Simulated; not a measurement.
**Four-centre ligand exchange**

Start structure (CH$_{9}$ClSi$_{2}$, closed shell), relaxed at PBE0-D4/def2-TZVP:

```xyz
13
angstrom
Si 0.1334 -1.5468 -0.8815
Cl 2.0145 -0.8783 -1.4117
H -0.0254 -2.9173 -1.4309
H -0.8637 -0.6544 -1.5230
Si -0.0419 -1.5345 1.4499
H 0.7551 1.9157 -0.5682
C -0.1940 2.4273 -0.4091
H 0.2058 -0.1658 1.9706
H -1.4085 -1.9716 1.8450
H 0.9567 -2.4718 2.0267
H -0.0167 3.4977 -0.3069
H -0.6647 2.0518 0.4995
H -0.8503 2.2481 -1.2605
```

The step: Si₂H₅Cl ([SiH3][SiH2][Cl]) + CH₄ → CH₈Si₂ ([CH3][SiH2][SiH3]) + HCl; bonds formed: Si1–C7, Cl2–H6; bonds broken: Si1–Cl2, H6–C7. Program: an electronic-structure code. Basis: def2-TZVPP and def2-QZVPP. Cores are frozen in the correlated methods. Extrapolation: Hartree–Fock as exp(−7.88 √X), correlation as X^−2.97. Energies below are by CCSD(T) at an estimated basis limit (MP2 extrapolated from triple and quadruple zeta, plus CCSD(T) − MP2 in triple zeta).

What are the electronic barrier and the energy of the step, from the start structure to the end structure? (An estimate is asked for; the value comes from the calculation.)

Computed: Barrier 2.710 eV; step energy 1.008 eV (uphill); reverse barrier, their difference, 1.701 eV. Barrier and step energy count from the start structure, the reverse barrier from the end structure.

The saddle point: One imaginary mode of 432i cm⁻¹.
```csv
pair,start (Å),saddle (Å),end (Å)
Si1–C7,4.02,2.16,1.87
Cl2–H6,3.18,1.81,1.29
Si1–Cl2,2.07,2.66,3.94
H6–C7,1.09,1.23,3.35
```

Zero-point energy (harmonic, PBE0-D4): ZPE is 2.414 eV at the start and 2.373 eV at the saddle, so the barrier goes from 2.710 to 2.668 eV.

The T1 diagnostic stays at or below 0.012.

Labels in which every atom is bracketed show which atoms are joined, not bond orders.

For scale, one of the runs: CCSD(T)/def2-TZVPP, 283 basis functions, launched by `dft run in.yaml --threads 8 --pin off --events-out ev --progress --plain --max-ram 19148MiB`. Hardware: 8 CPU threads of an Intel Xeon Platinum 8488C, shared host. Wall time 76 s; peak host memory 7.6 GiB.
